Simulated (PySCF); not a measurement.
C$_{4}$H$_{10}$O (SMILES CCCCO), singlet, geometry from GFN2-xTB. Base run: B3LYP/STO-3G (PySCF).

PySCF was given this input:
```python
from pyscf import gto, scf, dft

mol = gto.M(
    atom='''
C    -2.50952667   -0.11271046    0.13381353
C    -1.18241311   -0.05565564   -0.61255972
C     0.00006199    0.00132060    0.34916149
C     1.33492427    0.05877013   -0.38525329
O     2.37065623    0.10911372    0.57317068
H    -2.55146089   -0.99462734    0.76884867
H    -3.34093224   -0.15286017   -0.56605456
H    -2.63091770    0.76660652    0.76220143
H    -1.16625082    0.82520369   -1.25876653
H    -1.08678075   -0.93632417   -1.25211817
H    -0.07888728    0.88179725    0.98877387
H     0.00049772   -0.87784502    0.99541510
H     1.36587285    0.94922887   -1.03103334
H     1.44614708   -0.83012390   -1.02431772
H     3.21918334    0.14568675    0.12071370
''',
    basis='sto-3g',
    verbose=4,
)

mf = dft.RKS(mol)
mf.xc = 'b3lyp'
mf.kernel()
mf.analyze()
```

Variants of this job, named by their change:

| change | E (Eh) | HOMO (eV) | HOMO-LUMO gap (eV) | dipole (D) |
|---|---|---|---|---|
| base | -230.71420 | -3.61 | 12.20 | 1.25 |
| functional = o3lyp | -230.69126 | -2.89 | 11.00 | 1.24 |
| functional = hse06 | -230.49376 | -3.51 | 12.16 | 1.27 |
| functional = bp86 | -230.70561 | -1.88 | 9.14 | 1.20 |
| functional = b3lyp5 | -230.55994 | -3.51 | 12.20 | 1.25 |
| functional = x3lyp | -230.59631 | -3.70 | 12.47 | 1.26 |
| functional = m062x | -230.70530 | -5.91 | 16.33 | 1.31 |
| functional = pbe; dispersion = d4 | -230.41189 | -1.74 | 9.11 | 1.20 |
| functional = pw6b95 | -231.01337 | -4.23 | 13.20 | 1.28 |
| functional = scan | -230.62855 | -2.29 | 10.31 | 1.25 |
| functional = hf | -229.28962 | -9.43 | 24.56 | 1.37 |
| functional = pw91,pw91 | -230.59838 | -1.85 | 9.12 | 1.21 |
| functional = r2scan | -230.60104 | -2.31 | 10.20 | 1.23 |

Absolute energies of different levels of theory aren't comparable as measures of quality.
